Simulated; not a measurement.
Species: Th2+. Configuration: [Rn] 5f1 6d1.

All-electron calculation, non-relativistic Kohn-Sham, PBEsol, spin-unpolarised, spherical densities, point nucleus; relativity is left out, which matters for an element this heavy. Program: a radial shooting solver on a logarithmic mesh with Libxc functionals.

Energy parts (eV):
| part | energy |
|---|---|
| total | -662817.46 |
| kinetic | 662668.45 |
| electron-nucleus | -1571666.77 |
| Hartree | 257458.91 |
| exchange-correlation | -11278.05 |

Orbitals (lengths in bohr, moments of r in powers of bohr):
| orbital | occ. | eigenvalue (eV) | <r^2> |
|---|---|---|---|
| 1s | 2 | -95944.58 | 0.0003774 |
| 2s | 2 | -16564.62 | 0.005806 |
| 2p | 6 | -16013.94 | 0.004265 |
| 3s | 2 | -4145.239 | 0.03513 |
| 3p | 6 | -3877.143 | 0.03208 |
| 3d | 10 | -3375.929 | 0.02433 |
| 4s | 2 | -1035.925 | 0.1596 |
| 4p | 6 | -913.4226 | 0.1606 |
| 4d | 10 | -685.3262 | 0.1607 |
| 4f | 14 | -370.4937 | 0.1549 |
| 5s | 2 | -232.1476 | 0.6898 |
| 5p | 6 | -185.7801 | 0.7587 |
| 5d | 10 | -105.4997 | 0.9711 |
| 5f | 1 | -18.7632 | 2.494 |
| 6s | 2 | -45.4534 | 3.424 |
| 6p | 6 | -32.6132 | 4.322 |
| 6d | 1 | -14.5909 | 8.515 |
| 7s | 0 | -12.3128 | 18.35 |
| 7p | 0 | -9.3368 | 25.18 |

The highest occupied level is 6d at -14.591 eV. Summed over all electrons, <r^2> = 65.03 bohr^2, which gives a Langevin (diamagnetic) susceptibility term of -51.5 x 10^-6 cm^3/mol. Virial ratio -V/T = 2.00022. For comparison, the ionisation energy in NIST's Atomic Spectra Database is 18.32 eV (semi-empirical). In exact Kohn-Sham theory the highest level is minus the ionisation energy, but local and semilocal functionals leave it too shallow, through self-interaction and a potential that decays too fast; potentials with the right tail come closer. The electron density at the nucleus is 5.255e+05 e/bohr^3. The density falls to 0.001 e/bohr^3 at r = 4.10 bohr.

Beside tabulated values, note that spin-unpolarised runs miss the spin-polarisation part of the exchange energy of open shells.

Run time: the calculation behind this took 0.16 s on one thread (processor not recorded).
